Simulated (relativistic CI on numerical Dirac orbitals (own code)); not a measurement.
Computed by Dirac-Coulomb-Breit CI, separate exchange-only KLI orbitals for each configuration, model QED, unscaled Slater integrals (own radial code, finite nucleus).

The strongest absorption lines from the ground level of an ion, among the configurations computed and to levels below about 1730 eV (vacuum wavelength in Å, gf): 9.2680 (0.14), 11.259 (0.65), 26.493 (2.1), 43.438 (1.5), 60.207 (0.024).

Question: Which ion is it?
A. Ra LV
B. Hg XLV
C. Cm LXI
D. Ra LIII

Answer: D. Ra LIII has 36 electrons and the ground level 4s²4p⁶ ¹S0; the strongest line goes to 4s²4p⁵4d ¹P°1. The pattern of lines fixes the number of electrons, and along that sequence the line energies rise steadily with the charge (about as its square where n changes within one kind of shell, about linearly where n is kept but much faster in heavy ions where fine structure, which grows about as Z⁴, sets the gap, and irregularly where shells cross), which fixes Z. Configurations outside the model, such as inner-shell arrays, can give stronger lines. At this charge energies of transitions that change n are usually good to better than 1 %, and those within a shell (Δn = 0) to a few per cent.

LS names give the leading component of a level, which can be under half, so a name can repeat, a term be missing and a line seem to break the LS rules.

Run time: the calculation behind this took 1.7 s (wall time) on one thread of AMD EPYC 7R43 (Zen 3). The host was shared with other jobs.
